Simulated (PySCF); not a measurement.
# A single-point calculation

[RaSF]− (singlet). PySCF 2.14.0, RHF HF, Ra CRENBL with ECP78, S def2-SVP, F def2-SVP; non-relativistic Hamiltonian with scalar-relativistic core potentials where named; density fitting; no spin-orbit coupling. Purpose: level HF.

```python
mol = gto.M(atom='''
Ra    -0.19501     0.00000    -0.40739
S      2.20892     0.00000     1.01022
F     -2.16617     0.00000     0.89713''',
    basis={'Ra': 'CRENBL', 'S': 'def2-SVP', 'F': 'def2-SVP'},
    ecp={'Ra': 'CRENBL'},
    charge=-1, spin=0)
mf = scf.RHF(mol)
mf = mf.density_fit()  # fitting sets: Ra AutoAux, S def2-universal-JKFIT, F def2-universal-JKFIT
mf.conv_tol = 1e-08; mf.max_cycle = 55
mf.kernel(dm0)  # dm0: converged density of the relaxed state
mf.nuc_grad_method().kernel()
```

Run from Python with OMP_NUM_THREADS=2; the lines above give its settings. Where DIIS fails, smearing, a level shift and second-order steps follow.
It took 0.9 s on 2 threads of Arm Neoverse V2, with other jobs on the host, from an already converged density.

Problem. Where do the frontier levels lie, over both spins?

Solution. HOMO -2.00 eV, LUMO 2.90 eV. 

Problem. What are the Mulliken charges and spins?

Solution. 
```
atom  charge (e)  spin (e)
 Ra1       0.651     0.000
  S2      -0.902     0.000
  F3      -0.750     0.000
```

Problem. What forces act on the atoms (eV/Å)?

Solution. 
```
Ra   0.02  0.00 -0.21
S    0.34  0.00  0.10
F   -0.37  0.00  0.11
```


The geometry was relaxed with PBE0 (Ra CRENBL with ECP78, S def2-SVP, F def2-SVP).
